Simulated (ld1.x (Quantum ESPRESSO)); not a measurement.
# Th: variants of one TM potential

Base potential:

| Quantity | Value |
| --- | --- |
| Element | Th |
| Generator | ld1.x (Quantum ESPRESSO) 7.5 |
| Type | norm-conserving Troullier–Martins (Kleinman–Bylander form) |
| Functional | PBE |
| Relativity | scalar-relativistic |
| Frozen core | [Rn] |
| Valence charge | 4 |
| Reference configuration | 5f0 6d2 7s2 7p0 |
| Partial waves | 7s (bound): rc 3.00 bohr; 7p (bound, empty): rc 4.20 bohr; 6d (bound): rc 3.40 bohr; 5f (bound, empty): rc 1.65 bohr |
| Local potential | all-electron potential smoothed inside 4.15 bohr (lloc = -1) |
| Core correction | Bessel-smoothed model core inside 0.80 bohr |

All-electron outer shells of the reference configuration (PBE, scalar-relativistic, ld1.x):

```tsv
shell	level (eV)	outermost node (bohr)	outermost maximum (bohr)
6s	-45.89	0.81	1.42
6p	-23.33	0.93	1.67
7s	-4.41	1.82	3.53
5f	-3.80	0.46	1.15
6d	-3.08	1.13	2.43
7p	-1.25	2.27	4.89
```

Cutoffs, loose and tight: the cutoffs (Ry, on a coarse ladder) from which the occupation-weighted sum of valence levels, in a spherical-Bessel basis at the reference potential, stays within 10 and 1 mRy of its value at 400 Ry. They do not see the model core or the augmentation charge, which bear on the density cutoff. Test errors are all-electron minus pseudo excitation energies from the reference, over the configurations 5f0 6d2 7s1 7p0; 5f0 6d2 7s0 7p0; 5f0 6d1 7s0 7p0; 5f0 6d2 7s0 7p1; 5f0 6d3 7s1 7p0; 5f0 6d2 7s0 7p2; 5f1 6d2 7s0 7p0. A dash means not determined; rows that change the core or the reference have their own tests.

For the base: The cutoffs count occupied waves only; the empty 5f level needs 80 Ry at the loose tolerance.

| change | outcome | cutoff, loose | cutoff, tight | bound ghosts | largest test error (meV) |
| --- | --- | --- | --- | --- | --- |
| base | generated | 8 Ry | 18 Ry | none | -765 |
| wave 5f (bound): rc 1.65 bohr becomes 5f (bound): rc 1.16 bohr | generated | 8 Ry | 18 Ry | none | -785 |
| wave 5f (bound): rc 1.65 bohr becomes 5f (bound): rc 1.38 bohr | generated | 8 Ry | 18 Ry | none | -779 |
| wave 5f (bound): rc 1.65 bohr becomes 5f (bound): rc 1.56 bohr | generated | 8 Ry | 18 Ry | none | -771 |
| wave 5f (bound): rc 1.65 bohr becomes 5f (bound): rc 1.76 bohr | generated | 8 Ry | 18 Ry | none | -752 |
| wave 5f (bound): rc 1.65 bohr becomes 5f (bound): rc 2.02 bohr | generated | 8 Ry | 18 Ry | none | -713 |
| wave 5f (bound): rc 1.65 bohr becomes 5f (bound): rc 2.24 bohr | generated | 8 Ry | 18 Ry | none | -662 |

Problem. What comes out with this change to the base: wave 5f (bound): rc 1.65 bohr becomes 5f (bound): rc 2.44 bohr?

Solution. outcome: generated; cutoff, loose: 8 Ry; cutoff, tight: 18 Ry; bound ghosts: none; largest test error (meV): -588.

Reading the sweep of the f radius (base included, trends over the rows without a ghost): The loose cutoff stays near 8 Ry. The median size of the test errors (rows with all tests solved) stays near 34.7 meV.

Run times: 8 timed runs behind this took 2.2 to 2.3 s of wall time each (median 2.3 s), on one thread (processor not recorded).
